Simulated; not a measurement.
Values are calculated unless marked as measured or tabulated.
Q: Code: a radial shooting solver on a logarithmic mesh with Libxc functionals. Model: scalar-relativistic Kohn-Sham, exchange-only LDA, spin-polarised, spherical densities, finite nucleus; open shells are filled with parallel spins first (spin-orbit coupling, left out, can overturn this in heavy ions); Fermi nuclear charge, rms radius of each element as measured or else 0.836 A^(1/3) + 0.57 fm. Response by self-consistent Sternheimer equations with the Hartree and adiabatic exchange-only LDA kernel, the relativistic mass of each level held fixed and spin-orbit coupling left out. For heavy and open-shell atoms this level of theory can miss by tens of per cent. Estimate the static dipole polarisabilities of Lr2+ ([Rn] 5f14 7s1) and Co ([Ar] 3d7 4s2) and the C6 coefficients of the three pairs.

A: alpha = 24.39 and 54.37 bohr^3; C6 = 173.7 (Lr2+-Lr2+), 267.1 (Lr2+-Co), 460.1 (Co-Co) hartree bohr^6.

Of two timed runs behind this, the shorter took 0.92 s of wall time and the longer 2.6 s, on one thread (processor not recorded).
